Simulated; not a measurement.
Question: The nobelium ion No+, configuration [Rn] 5f14 6d1 (not the ground configuration). Calculated with a radial shooting solver on a logarithmic mesh with Libxc functionals: scalar-relativistic Kohn-Sham, PBE, spin-polarised, spherical densities, finite nucleus; open shells are filled with parallel spins first (spin-orbit coupling, left out, can overturn this in heavy ions); Fermi nuclear charge, rms radius 5.9 fm (estimated from 0.836 A^(1/3) + 0.57 fm). Some entries of the table are withheld. Estimate them.

orbital,occ.,eigenvalue (eV),r(max) (bohr),<r^2> (bohr^2)
1s down,1,-149944.3,0.006633,0.0001927
1s up,1,-149944.3,0.006633,0.0001927
2s up,1,-29218.81,0.04084,0.002838
2s down,1,-29218.80,0.04084,0.002838
2p up,3,-23262.37,0.03612,0.002706
2p down,3,-23262.36,0.03612,0.002706
3s down,1,-7613.356,0.1166,0.01824
3s up,1,-7613.352,0.1166,0.01824
3p down,3,-5997.424,0.1221,0.02052
3p up,3,-5997.419,0.1221,0.02052
3d down,5,-4813.779,0.1004,0.01727
3d up,5,-4813.779,0.1004,0.01727
4s up,1,-2052.353,0.2585,0.08242
4s down,1,-2052.351,0.2585,0.08242
4p up,3,-1526.887,0.2815,0.09938
4p down,3,-1526.885,0.2815,0.09938
4d up,5,-1075.724,0.2839,0.1073
4d down,5,-1075.722,0.2839,0.1073
4f up,7,-625.3709,0.2421,0.1005
4f down,7,-625.3706,0.2421,0.1005
5s down,1,-478.1636,0.5236,0.3328
5s up,1,-478.1633,0.5236,0.3328
5p down,3,-308.6897,0.5884,0.4331
5p up,3,-308.6830,0.5884,0.4331
5d down,5,-152.8251,0.6544,0.5821
5d up,5,-152.8149,0.6544,0.5822
6s up,1,-69.9199,(1),1.633
6s down,1,-69.8125,(2),1.627
6p up,3,-32.0536,1.354,2.783
6p down,3,-31.7482,1.351,2.758
5f up,7,-12.0931,0.7845,1.406
5f down,7,-12.0127,0.7842,1.381
6d up,1,-5.8533,2.261,12.12
6d down,0,-5.1615,2.225,11.38

Answer: 
(1) 6s up r(max) (bohr): 1.097
(2) 6s down r(max) (bohr): 1.096

Timing: the calculation behind this took 0.37 s of wall time on one thread (processor not recorded).
